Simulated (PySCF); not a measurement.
A GIAO shielding run with PySCF (density fitting, non-relativistic, gas phase) on SMILES CN[C@H]1[SiH2]C=CC[SiH2]1, C₅H₁₃NSi₂:

```
$ OMP_NUM_THREADS=1 python probes_run.py task.json out

{"job": {"kind": "nmr", "xc": "PBE0", "basis": "pcSseg-1"}, "charge": 0, "multiplicity": 1}
C     -2.969364    -0.248640    -0.684850
N     -1.932388    -0.849785     0.123540
C     -0.583072    -0.421178    -0.240080
Si    -0.200766     1.449074     0.004592
C      1.596970     1.662593     0.491635
C      2.537111     0.726076     0.567711
C      2.384709    -0.718196     0.216034
Si     0.700096    -1.478039     0.688208
H     -2.987824     0.850812    -0.633899
H     -2.807585    -0.536796    -1.724313
H     -3.936949    -0.632855    -0.364094
H     -2.098172    -0.634646     1.101667
H     -0.477541    -0.649960    -1.307370
H     -0.487331     2.224791    -1.213714
H     -1.048434     1.960306     1.097858
H      1.885011     2.673723     0.754190
H      3.534887     1.008804     0.892571
H      3.194716    -1.283233     0.677434
H      2.521114    -0.824887    -0.863746
H      0.656606    -2.886852     0.284930
H      0.509287    -1.374171     2.141589
```

Hardware: 1 thread of an Intel Xeon Platinum 8375C, shared host. The job also computes population analyses, field gradients, ring-centre shieldings.

Problem. How large is the calculation?

Solution. 78 electrons, 215 basis functions and 1155 auxiliary functions.

Problem. How long does it take, and how much memory does it need?

Solution. 47 s of wall time, with 14 SCF cycles and 5 response iterations; peak memory 1 GiB. Times on a shared host scatter by some tens of per cent.
